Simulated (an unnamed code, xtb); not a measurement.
One start relaxed at several levels (xtb for GFN2-xTB, else the unnamed code in def2-TZVP; the unnamed code runs restricted): C2H8Ge2 (intended: SMILES [CH2]1[GeH2][CH2][GeH2]1), H10 moved onto Ge4.

```xyz
12

C      0.4399     0.8030     0.4286
Ge    -0.1234     0.7377    -1.4313
C     -0.5680    -1.1011    -0.9815
Ge    -0.0048    -1.0357     0.8785
H     -0.1695     1.5228     1.0125
H      1.5295     0.9906     0.5168
H     -1.3823     1.6013    -1.6977
H      1.0714     0.8328    -2.4137
H     -1.6577    -1.2888    -1.0697
H      0.8103    -0.0325     1.7518
H     -1.1995    -1.1308     1.8608
H      1.2541    -1.8993     1.1448
```
Charge 0, spin multiplicity 1.

Bonds are judged by distance (1.2 times the sum of covalent radii, 1.32 for bridging hydrogen, 1.5 where pieces are held stiffly; atoms across a flat four-ring of two O, N, S or halogen bridges, and doubly bridged s-block atoms, are not joined).

```csv
level,first stationary point,lowering from it (kcal/mol),final structure,point group,C–Ge bonds (Å),C–H bonds (Å),Ge–H bonds (Å),lowest mode (cm⁻¹),"rough cost (core-s, shared machine)"
GFN2-xTB,minimum,0.0,[GeH3][C@H]1[CH2][GeH2]1,C1,1.924 to 1.943,1.083 to 1.085,1.482 to 1.500,91,-
PBE,minimum,0.0,[CH3][GeH2][CH]=[GeH2],Cs,1.791 to 1.969,1.094 to 1.098,1.538 to 1.557,66,700
PBE0,minimum,0.0,[CH3][GeH2][CH]=[GeH2],Cs,1.774 to 1.954,1.087 to 1.091,1.528 to 1.546,71,1000
```

GFN2-xTB: Another start of this set ends 34.3 kcal/mol lower at this level ([CH3][GeH2][CH2][GeH]; C1).
PBE: Another start of this set ends 24.1 kcal/mol lower at this level (the intended ring, D2h; its cross-ring Ge···Ge contact is short enough to fall within the distance rule).
PBE0: Another start of this set ends 27.3 kcal/mol lower at this level (the intended ring, D2h, with the same short Ge···Ge contact).
